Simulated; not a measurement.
Starting geometry of a relaxation: [CH3Se]− (intended: bonds C1–Se2, C1–H3, C1–H4, C1–H5), every atom displaced at random, sigma 0.30 A.

```xyz
5

C     -0.1968    -0.2642    -0.1133
Se     1.2404    -0.1084    -0.1010
H     -0.5235    -1.0432    -1.0626
H     -0.1695     1.5019     0.0922
H     -0.3506    -0.0861     1.1848
```
Charge -1, spin multiplicity 1.

### Question
Does this structure survive relaxation with PBE-D3(BJ)/def2-TZVPD, restricted, and what comes out?

### Answer
After 9 energy evaluations the energy has fallen by 967.0 kJ/mol and the intended bonds are there. Against the start: Newly counted as bonds: C1–H4 (1.78 → 1.10 Å), C1–H5 (1.32 → 1.10 Å). The end point (C3v): minimum.

Final geometry:
```xyz
5

C     -0.1648     0.0238     0.0136
Se     1.8040    -0.2605    -0.1485
H     -0.7055    -0.5807    -0.7305
H     -0.4176     1.0824    -0.1504
H     -0.5161    -0.2650     1.0159
```

Bonds are judged by distance (1.2 times the sum of covalent radii, 1.32 for bridging hydrogen, 1.5 where pieces are held stiffly; atoms across a flat four-ring of two O, N, S or halogen bridges, and doubly bridged s-block atoms, are not joined).
